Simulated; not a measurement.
The numbers below are computed, except where a source is named.
Species: Am III. Configuration: [Rn] 5f7 (the NIST ground configuration). Level of theory: Dirac Kohn-Sham, exchange-only B88, spin-unpolarised, spherical densities, finite nucleus; open shells fill j = l - 1/2 first; Fermi nuclear charge, rms radius 5.9048 fm (a radial shooting solver on a logarithmic mesh with Libxc functionals).

Unscreened Slater integrals over Kohn-Sham orbitals (hartree). Large and small components are both included. Empty in this configuration: 7s1/2.

| integral | value |
|---|---|
| F0(5f7/2,5f7/2) | 0.67159 |
| F2(5f7/2,5f7/2) | 0.32352 |
| F4(5f7/2,5f7/2) | 0.20796 |
| F6(5f7/2,5f7/2) | 0.15152 |
| F0(5f7/2,5f5/2) | 0.68337 |
| F2(5f7/2,5f5/2) | 0.32989 |
| F4(5f7/2,5f5/2) | 0.21229 |
| G2(5f7/2,5f5/2) | 0.32947 |
| G4(5f7/2,5f5/2) | 0.21208 |
| G6(5f7/2,5f5/2) | 0.15463 |
| F0(5f7/2,6p3/2) | 0.55076 |
| F2(5f7/2,6p3/2) | 0.24481 |
| G2(5f7/2,6p3/2) | 0.17089 |
| G4(5f7/2,6p3/2) | 0.12354 |
| F0(5f7/2,6p1/2) | 0.60983 |
| G4(5f7/2,6p1/2) | 0.15981 |
| F0(5f7/2,7s1/2) | 0.31961 |
| G3(5f7/2,7s1/2) | 0.025363 |
| F0(5f5/2,5f5/2) | 0.69569 |
| F2(5f5/2,5f5/2) | 0.33687 |
| F4(5f5/2,5f5/2) | 0.21710 |
| F0(5f5/2,6p3/2) | 0.55680 |
| F2(5f5/2,6p3/2) | 0.24378 |
| G2(5f5/2,6p3/2) | 0.16509 |
| G4(5f5/2,6p3/2) | 0.12015 |
| F0(5f5/2,6p1/2) | 0.61799 |
| G2(5f5/2,6p1/2) | 0.22114 |
| F0(5f5/2,7s1/2) | 0.32089 |
| G3(5f5/2,7s1/2) | 0.023422 |
| F0(6p3/2,6p3/2) | 0.49624 |
| F2(6p3/2,6p3/2) | 0.27058 |
| F0(6p3/2,6p1/2) | 0.53088 |
| G2(6p3/2,6p1/2) | 0.26999 |
| F0(6p3/2,7s1/2) | 0.30941 |
| G1(6p3/2,7s1/2) | 0.041092 |
| F0(6p1/2,6p1/2) | 0.57748 |
| F0(6p1/2,7s1/2) | 0.31556 |
| G1(6p1/2,7s1/2) | 0.023161 |
| F0(7s1/2,7s1/2) | 0.25666 |

Cost: the run behind this needed 0.28 s of wall time on one thread (processor not recorded).
